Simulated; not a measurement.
Pu4+, configuration [Rn] 5f4 (the NIST ground configuration).

Method: Dirac Kohn-Sham, AM05, spin-unpolarised, spherical densities, point nucleus; open shells fill j = l - 1/2 first; computed with a radial shooting solver on a logarithmic mesh with Libxc functionals.

Energy parts (Ry):
| part | energy |
|---|---|
| total | -59350.6786 |
| kinetic | 73740.5602 |
| electron-nucleus | -153918.8843 |
| Hartree | 21793.4202 |
| exchange-correlation | -965.7747 |

Orbitals (lengths in bohr, moments of r in powers of bohr; r(max) is where P^2 peaks):
| orbital | occ. | eigenvalue (Ry) | r(max) | small-component weight |
|---|---|---|---|---|
| 1s1/2 | 2 | -8971.419 | 0.007799 | 1.34e-01 |
| 2s1/2 | 2 | -1691.798 | 0.04695 | 3.18e-02 |
| 2p1/2 | 2 | -1632.264 | 0.03331 | 3.19e-02 |
| 2p3/2 | 4 | -1319.163 | 0.04252 | 2.67e-02 |
| 3s1/2 | 2 | -432.2914 | 0.1327 | 1.09e-02 |
| 3p1/2 | 2 | -405.3086 | 0.1227 | 1.09e-02 |
| 3p3/2 | 4 | -332.7570 | 0.1409 | 9.35e-03 |
| 3d3/2 | 4 | -290.5195 | 0.1081 | 9.25e-03 |
| 3d5/2 | 6 | -275.9794 | 0.1130 | 8.88e-03 |
| 4s1/2 | 2 | -113.7618 | 0.2950 | 4.00e-03 |
| 4p1/2 | 2 | -101.5545 | 0.2907 | 3.90e-03 |
| 4p3/2 | 4 | -82.41210 | 0.3260 | 3.31e-03 |
| 4d3/2 | 4 | -63.12090 | 0.3133 | 3.10e-03 |
| 4d5/2 | 6 | -59.62633 | 0.3233 | 2.96e-03 |
| 4f5/2 | 6 | -34.22433 | 0.2732 | 2.62e-03 |
| 4f7/2 | 8 | -33.29619 | 0.2776 | 2.56e-03 |
| 5s1/2 | 2 | -27.89056 | 0.6090 | 1.32e-03 |
| 5p1/2 | 2 | -23.06814 | 0.6252 | 1.22e-03 |
| 5p3/2 | 4 | -18.38396 | 0.6977 | 1.01e-03 |
| 5d3/2 | 4 | -11.34031 | 0.7492 | 8.18e-04 |
| 5d5/2 | 6 | -10.63952 | 0.7727 | 7.73e-04 |
| 6s1/2 | 2 | -6.55531 | 1.280 | 3.37e-04 |
| 6p1/2 | 2 | -5.09467 | 1.386 | 2.78e-04 |
| 6p3/2 | 4 | -4.24963 | 1.567 | 2.19e-04 |
| 5f5/2 | 4 | -3.18517 | 0.9615 | 3.94e-04 |
| 5f7/2 | 0 | -3.09429 | 0.9791 | 3.79e-04 |
| 6d3/2 | 0 | -2.50153 | 1.962 | 1.31e-04 |
| 6d5/2 | 0 | -2.41515 | 2.027 | 1.23e-04 |
| 7s1/2 | 0 | -2.28483 | 2.780 | 8.67e-05 |

The highest occupied level is 5f5/2 at -43.336 eV. Summed over all electrons, <r^2> = 46.74 bohr^2, which gives a Langevin (diamagnetic) susceptibility term of -37 x 10^-6 cm^3/mol. For comparison, the ionisation energy in NIST's Atomic Spectra Database is 49 eV (theoretical). In exact Kohn-Sham theory the highest level is minus the ionisation energy, but local and semilocal functionals leave it too shallow, through self-interaction and a potential that decays too fast; potentials with the right tail come closer.

Beside tabulated values, note that spin-unpolarised runs miss the spin-polarisation part of the exchange energy of open shells.

Cost: the calculation behind this needed 0.25 s of wall time on one thread (processor not recorded).
